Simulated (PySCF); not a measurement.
## How methods differ on the fine-structure interval of Rf(87+)

Rf(87+) [Ne] 3s2 3p5 [3p1/2^2 3p3/2^3, M_J = 3/2] → Rf(87+) [Ne] 3s2 3p5 [3p1/2^1 3p3/2^4, M_J = 1/2], as a difference of total energies. Computed with PySCF 2.14 in an even-tempered Gaussian basis (17 s from 39 bohr⁻², ratio 2.4; 15 p from 51 bohr⁻², ratio 2.4; 4 d from 170 bohr⁻², ratio 2.6; 4 f from 260 bohr⁻², ratio 2.6), with the two-component X2C-1e Hamiltonian. Correlated levels: 1s2 frozen; the 48 highest virtual spinors dropped. "Screened" scales the spin-orbit matrix elements by Boettger's factors to mimic the two-electron term; Breit and QED terms are absent.

| method | fine-structure interval (cm⁻¹) |
| --- | --- |
| GHF (screened spin-orbit) | 15783000 |
| GMP2 (screened spin-orbit) | 15781000 |
| GHF (bare spin-orbit) | 16187000 |
